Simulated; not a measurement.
Reactions of `SBS`.

Program: an electronic-structure code. Geometries: PBE0-D4/def2-TZVP. ΔE: electronic, gas phase. CBS: MP2 limit from def2 TZ/QZ plus the TZ coupled-cluster correction, frozen cores. This one scheme is used for every species, atoms too. DFT in def2-TZVPP. No spin–orbit coupling; open shells (•) take unrestricted orbitals. Spin–orbit coupling would lower the free atoms: a little for B, F, S. Each species was taken in one conformer, which may not be the lowest.

```tsv
reaction	CCSD(T)/CBS(def2) (kJ/mol)
`SBS` → B• + 3 H• + 2 S•	?
`SBS` → `[BH]S`• + `[SH]`•	462
`SBS` + `N[SiH3]` → `[SiH3]NBS` + H₂S	-39
`SBS` + `C[SiH2]F` → `C[SiH](F)BS` + H₂S	91
`SBS` + `CCO` → `CCOBS` + H₂S	-53
`SBS` + F• → `S[B]S`• + H–F	-134
`SBS` + `CB[SiH3]` → `CB([SiH3])BS` + H₂S	?
`SBS` + PH₃ → `PBS` + H₂S	54
`SBS` + CH₃OH → `COBS` + H₂S	-51
`SBS` + H₂O → `OBS` + H₂S	?
```

Question: Fill in the missing values. (An estimate is asked.)

Answer: the program gave: `SBS` → B• + 3 H• + 2 S•: +1933.9 kJ/mol; `SBS` + `CB[SiH3]` → `CB([SiH3])BS` + H₂S: +71.4 kJ/mol; `SBS` + H₂O → `OBS` + H₂S: -40.7 kJ/mol.

Largest T1 diagnostic: 0.018, for `[BH]S`•.

Wall times of runs on species here (2 to 13 atoms): PBE0-D4/def2-TZVPP single point (20 runs), 0.15 to 4.6 s each; PBE0-D4/def2-TZVP vibrational analysis (18 runs), 0.8 s to 2.9 min each. They ran on 2 to 4 threads of various AMD EPYC, Arm Neoverse and Intel Xeon processors (where recorded). Some hosts were shared, and the program was a development build.
